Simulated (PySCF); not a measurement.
An unknown is described by computed data only.

Elements present: C, H, O, S and Si. Monoisotopic mass: 158.0222 u.

| Quantity | Value |
| --- | --- |
| 1H NMR | chemical shifts (computed TMS as zero) by class: 6.68 (1 H), 6.67 (1 H), 4.61 (1 H), 4.54 (1 H), 2.54 (3 H), 0.38 (3 H) ppm [GIAO PBE0/pcSseg-1] |
| Rotational structure | rotational constants A, B, C: 2.709, 0.453, 0.416 GHz [GFN2-xTB] |
| 13C NMR | chemical shifts (computed TMS as zero) by class: 152.2 (1 C), 132.3 (1 C), 111.8 (1 C), 107.6 (1 C), 48.7 (1 C), -4.8 (1 C) ppm [GIAO PBE0/pcSseg-1] |
| NMR, other nuclei | isotropic shieldings of nuclei other than C and H, by class: 259 (1 O), 418 (1 Si), 171 (1 S) ppm [GIAO PBE0/pcSseg-1] |
| Dipole | 3.41 D [PBE0/pcSseg-1] |

The electronic properties come from PySCF, for the isolated species, density fitting. Levels stand in brackets. The structure is a single GFN2-xTB conformer in the gas phase; no vibrational or solvent corrections. NMR values are class means; diastereotopic atoms form classes of their own.

**Question.** Which formula fits the mass and the elements?

**Answer.** C6H10OSSi (calculated 158.0222). No other formula that holds each of these elements comes within 0.0003 u with a fitting electron parity and a possible valence count.

**Question.** What is the compound? Reason from the data.

**Answer.** Numbering: `[CH2:1]=[C:2]([C:3]#[C:4][SiH2:5][CH3:6])[S@@:7]([CH3:8])=[O:9]`. 6 carbons fall into 6 classes; from least to most shielded: fully substituted alkene carbon [C2] (152.2 ppm), terminal =CH2 carbon [C1] (132.3 ppm), alkyne carbon [C4] (111.8 ppm), alkyne carbon [C3] (107.6 ppm), S-methyl carbon [C8] (48.7 ppm), Si-methyl carbon [C6] (-4.8 ppm). Hydrogen classes from least to most shielded: 1 H on a terminal =CH2 carbon, C1 (6.68 ppm), 1 H on a terminal =CH2 carbon, C1 (6.67 ppm), 1 H on an SiH2 silicon, Si5 (4.61 ppm), 1 H on an SiH2 silicon, Si5 (4.54 ppm), 3 H on an S-methyl carbon, C8 (2.54 ppm, a mean of values up to 0.6 ppm apart in this geometry), 3 H on an Si-methyl carbon, C6 (0.38 ppm). The other shieldings belong to: 259 ppm, sulfinyl oxygen [O9]; 418 ppm, SiH2 silicon [Si5]; 171 ppm, sulfinyl sulfur [S7]. The optimised geometry has point group C1 and is an asymmetric top. Structure: `[SiH2](C#CC(=C)[S@](=O)C)C`. Computed isomers that give other values at the same levels: `C=C/C=C/[Si@H]1OCCS1` (13C chemical shifts (computed TMS as zero) by class: 157.4 (1 C), 147.5 (1 C), 137.7 (1 C), 129.9 (1 C), 70.3 (1 C), 37.1 (1 C) ppm); `C=C1[SiH2]SC(C)(C)C1=O` (13C chemical shifts (computed TMS as zero) by class: 207.8 (1 C), 153.5 (1 C), 145.2 (1 C), 61.7 (1 C), 32.1 (2 C) ppm); `CC1(C)S[SiH2]C=CC1=O` (13C chemical shifts (computed TMS as zero) by class: 208.4 (1 C), 155.7 (1 C), 138.8 (1 C), 49.8 (1 C), 30.2 (2 C) ppm). The assignments are read from this structure; whether some other isomer fits the data as well wasn't checked. The mirror image fits equally.

Conformer computed: `[CH2:1]=[C:2]([C:3]#[C:4][SiH2:5][CH3:6])[S@@:7]([CH3:8])=[O:9]`: C1–C2–S7–C8 -113°.

Cost: 4 timed runs behind this (PBE0/pcSseg-1 NMR shielding; inputs of 19 atoms) took 44 s to 2.4 min of wall time each, on one thread of various Arm Neoverse and Intel Xeon processors. The hosts were shared with other jobs.
